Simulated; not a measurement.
Input:

Input:
```yaml
crystal:
  periodic: [false, false, false]
  atoms:
    - {symbol: C, position_ang: [-1.34361278, 0.05966313, -0.07697679]}
    - {symbol: C, position_ang: [-0.72084095, -1.30222511, -0.05366707]}
    - {symbol: C, position_ang: [0.60079069, -1.36266177, 0.02203418]}
    - {symbol: C, position_ang: [1.34345285, -0.06321322, 0.07693465]}
    - {symbol: S, position_ang: [0.05620745, 1.24769834, 0.01481050]}
    - {symbol: H, position_ang: [-1.91518948, 0.22956289, -0.99222903]}
    - {symbol: H, position_ang: [-2.01684264, 0.21323072, 0.76944572]}
    - {symbol: H, position_ang: [-1.35228589, -2.18149495, -0.09825461]}
    - {symbol: H, position_ang: [1.15058195, -2.29594815, 0.04510622]}
    - {symbol: H, position_ang: [1.92701238, 0.03288287, 0.99534433]}
    - {symbol: H, position_ang: [2.02866554, 0.04921504, -0.76633042]}
basis:
  gaussian:
    orbitals: def2-TZVPD
hamiltonian:
  xc: {name: B3LYP}
output: {forces: true}
```

Problem. Which total energy does the run end on?

Solution. -554.29677 Eh (B3LYP/def2-TZVPD). The basis has 248 functions.
